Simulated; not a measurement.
All-electron atom: the berkelium ion Bk2+ in [Rn] 5f7 6d2 (not the ground configuration).

All-electron calculation, scalar-relativistic Kohn-Sham, PBE, spin-polarised, spherical densities, finite nucleus; open shells are filled with parallel spins first (spin-orbit coupling, left out, can overturn this in heavy ions); Fermi nuclear charge, rms radius 5.82 fm (estimated from 0.836 A^(1/3) + 0.57 fm). Program: a radial shooting solver on a logarithmic mesh with Libxc functionals.

Energy parts (hartree):
total: -32047.2487
kinetic: 38540.3189
electron-nucleus: -81827.5131
Hartree: 11759.1947
exchange-correlation: -519.2492

Orbitals (lengths in bohr, moments of r in powers of bohr; <r^-3> diverges for s and p1/2):
orbital  occ.  eigenvalue (hartree)  <r^-3>
1s down     1             -4853.920       -
1s up       1             -4853.920       -
2s up       1             -927.2254       -
2s down     1             -927.2230       -
2p up       3             -755.7370   59690
2p down     3             -755.7348   59690
3s up       1             -238.7448       -
3s down     1             -238.7103       -
3p up       3             -191.7157   14780
3p down     3             -191.6791   14790
3d up       5             -154.0910    1561
3d down     5             -154.0618    1561
4s up       1             -63.33059       -
4s down     1             -63.30793       -
4p up       3             -47.99269    4000
4p down     3             -47.97392    3998
4d up       5             -33.67688   389.1
4d down     5             -33.65577   388.9
4f up       7             -18.93318   88.91
4f down     7             -18.89961   88.90
5s up       1             -15.08910       -
5s down     1             -14.97932       -
5p up       3             -10.23248    1002
5p down     3             -10.09178    1012
5d up       5              -5.41306   81.57
5d down     5              -5.24698   82.58
6s up       1              -2.83243       -
6s down     1              -2.67033       -
6p up       3              -1.63694   168.8
6p down     3              -1.50258   161.5
5f up       7              -1.00918   9.959
5f down     0              -0.83722   9.830
6d up       2              -0.61556   7.101
6d down     0              -0.52516   6.283

The highest occupied level is 6d up at -16.750 eV. The configuration is held as typed, so some empty levels lie below it. Summed over all electrons, <r^2> = 60.66 bohr^2, which gives a Langevin (diamagnetic) susceptibility term of -48 x 10^-6 cm^3/mol. The density falls to 0.001 e/bohr^3 at r = 3.99 bohr. Spin moment in Bohr magnetons: 9. The electron density at the nucleus is 1.055e+07 e/bohr^3 (large components only). The spin density at the nucleus is -49.1 e/bohr^3 (1s 0.0, 2s -5.0, 3s -28.4, 4s 28.1, 5s -103.8, 6s 60.0).

The calculation behind this took 0.44 s of wall time on one thread (processor not recorded).
